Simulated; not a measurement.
Reactions of `CN([SiH3])[SiH2]O`.

Program: an electronic-structure code. Geometries: PBE0-D4/def2-TZVP. ΔE: electronic, gas phase. CCSD(T)/CBS adds triple-zeta CCSD(T) − MP2 to the extrapolated MP2 energy (def2 sets, frozen cores). This one scheme is used for every species. Open shells (•) are unrestricted, without spin–orbit coupling. Elements past krypton have def2 core potentials. For Ge, I outer-core shells are correlated without core-valence functions, which leaves a few kJ/mol of doubt a bond. Scalar relativity is left out up to krypton. Each species was taken in one conformer, which may not be the lowest.

| reaction | CCSD/CBS(def2) (kJ/mol) | HF/CBS(def2) (kJ/mol) | CCSD(T)/CBS(def2) (kJ/mol) |
| --- | --- | --- | --- |
| `CN([SiH3])[SiH2]O` + `C[SiH]1CO1` → `[SiH3]C[SiH]1CO1` + `CN[SiH2]O` | 49 | 52 | 49 |
| `CN([SiH3])[SiH2]O` + CH₄ → `C[SiH2]N(C)[SiH3]` + H₂O | 109 | 125 | 107 |
| `CN([SiH3])[SiH2]O` → `C[SiH2]O[SiH2]N` | -146 | -157 | -143 |
| `CN([SiH3])[SiH2]O` + H–F → `F[SiH3]` + `CN[SiH2]O` | -77 | -103 | -73 |
| `CN([SiH3])[SiH2]O` + `C[NH][GeH3]` → `C[N]([GeH3])[SiH2]O` + `CN[SiH3]` | -3 | -4 | -3 |
| `CN([SiH3])[SiH2]O` + `C=C(C)I` → `C/C=C(\C)I` + `O[SiH2]N[SiH3]` | -50 | -50 | -49 |
| `CN([SiH3])[SiH2]O` → `[OH]`• + `CN([SiH2])[SiH3]`• | 548 | 415 | 557 |
| `CN([SiH3])[SiH2]O` → `N[SiH2]OC[SiH3]` | 85 | 79 | 86 |
| `CN([SiH3])[SiH2]O` → `C[SiH2][SiH](N)O` | -19 | -2 | -20 |
| `CN([SiH3])[SiH2]O` → `[CH2]` (triplet) + `O[SiH2]N[SiH3]` | 380 | 241 | 392 |

Largest T1 diagnostic: 0.015, for `CN([SiH2])[SiH3]`•.

Wall times of runs on species here (2 to 16 atoms): PBE0-D4/def2-TZVP relaxation (21 runs), 0.76 s to 2.2 min each on 2 to 4 threads, plus one NVIDIA H100 GPU for 3 of the runs; PBE0-D4/def2-TZVP vibrational analysis (13 runs), 0.8 s to 3.1 min each on 2 to 4 threads, plus one NVIDIA H100 GPU for one of the runs. They ran on various AMD EPYC and Arm Neoverse processors (where recorded). Some hosts and some GPUs were shared with other jobs. The program was a development build.
